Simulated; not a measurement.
Input (RI-MP2/def2-QZVPP): A basis named .json is the Basis Set Exchange file of that set.

Input:
```yaml
crystal:
  periodic: [false, false, false]
  atoms:
    - {symbol: B, position_ang: [-0.43661856, -0.76965890, -1.10615477]}
    - {symbol: H, position_ang: [0.34896007, -1.70157442, -1.19043560]}
    - {symbol: P, position_ang: [0.13753784, 0.31066680, 0.28713562]}
    - {symbol: H, position_ang: [-0.92010685, 1.04893702, 0.86718458]}
    - {symbol: H, position_ang: [0.69117203, -0.15907006, 1.54699049]}
basis:
  gaussian:
    orbitals: def2-QZVPP.json
    fitting: {mean_field: def2-universal-jkfit, correlation: def2-QZVPP-RIFIT.json}
total_charge: -1
magnetization: {spin_polarized: false}
correlation: {method: mp2, electrons: outside_noble_gas}
```

Output:

```
WARN dft: RAYON_NUM_THREADS=1 ignored (pool sized by the plan → 1); use --threads N
Functional definition: HF
integrals: 0.14 GiB planned
257 factors; integrals over basis functions are off by at most 3.0e0 eV
mean field: 0.37 GiB planned
mean field evaluation 1: about -9987.4888 eV, gradient 1.7e1 eV
mean field evaluation 2: about -9988.8142 eV, gradient 7.5e0 eV
mean field evaluation 4: about -9989.1134 eV, gradient 8.1e-1 eV
mean field evaluation 8: about -9989.1238 eV, gradient 2.4e-6 eV
mean field -9989.12381995 eV, -367.0935295120 hartree, gradient 2.4e-6 eV, S^2 0.000000; 0 other end points of the search recorded, 0 dependent functions left out; unrestricted orbitals would lower it
6 core orbitals not correlated
476 factors; their error is unknown
reference -9989.12381995 eV, -367.0935295120 hartree; 6, 6 occupied and 205, 205 virtual orbitals, 476 factors
second order -8.08065386 eV of doubles, -0.00000000 eV of singles
Total energy: -9997.20447382 eV, -367.3904880642 hartree
```
